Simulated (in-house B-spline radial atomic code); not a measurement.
Spin-orbit splittings of orbital energies (j = l + 1/2 less j = l - 1/2) and ratios of mean radii (lower j over upper j) along the 30-electron series, configuration [Ar] 3d10 4s2. Computed with a B-spline radial code for spherical atoms: Dirac-Hartree-Fock, average of the configuration, finite nuclei.

| ion | Z | splitting of 3d (eV) | radius ratio of 3d | splitting of 2p (eV) | radius ratio of 2p | splitting of 3p (eV) | radius ratio of 3p |
| --- | --- | --- | --- | --- | --- | --- | --- |
| Bk67+ | 97 | 245.79 | 0.9589 | 5027.72 | 0.79403 | 1239.2 | 0.87489 |
| Cf68+ | 98 | 257.89 | 0.958 | 5299.05 | 0.78877 | 1309.13 | 0.8716 |
| Es69+ | 99 | 270.45 | 0.95708 | 5583.89 | 0.78339 | 1382.64 | 0.86824 |
| Fm70+ | 100 | 283.47 | 0.95615 | 5882.84 | 0.77791 | 1459.89 | 0.86479 |
| Md71+ | 101 | 296.97 | 0.95521 | 6196.78 | 0.7723 | 1541.11 | 0.86126 |
| No72+ | 102 | 310.96 | 0.95426 | 6526.43 | 0.76656 | 1626.5 | 0.85764 |
| Lr73+ | 103 | 325.45 | 0.95329 | 6872.51 | 0.76071 | 1716.24 | 0.85393 |
| Rf74+ | 104 | 340.45 | 0.95232 | 7236.19 | 0.75473 | 1810.65 | 0.85013 |
| Db75+ | 105 | 355.98 | 0.95133 | 7618.31 | 0.74861 | 1909.93 | 0.84624 |
| Sg76+ | 106 | 372.05 | 0.95033 | 8019.92 | 0.74235 | 2014.37 | 0.84224 |
| Bh77+ | 107 | 388.67 | 0.94932 | 8442.12 | 0.73595 | 2124.26 | 0.83814 |
| Hs78+ | 108 | 405.86 | 0.9483 | 8886.22 | 0.7294 | 2239.92 | 0.83394 |
| Mt79+ | 109 | 423.62 | 0.94727 | 9352.92 | 0.72272 | 2361.54 | 0.82963 |
| Ds80+ | 110 | 441.98 | 0.94622 | 9844.17 | 0.71587 | 2489.63 | 0.8252 |

(1) With what power of Z does the column «splitting of 2p (eV)» change over this range?

Answers

(1) A fit of the logarithm of its size against log Z from Z = 97 to 110 has slope 5.34. An unscreened hydrogenic electron would give 4 at low Z; screening makes the apparent power larger near the neutral end, and relativity raises it again at high Z.

Run times: 14 timed runs behind this took 0.37 to 0.92 s of wall time each (median 0.51 s), on one thread (processor not recorded).
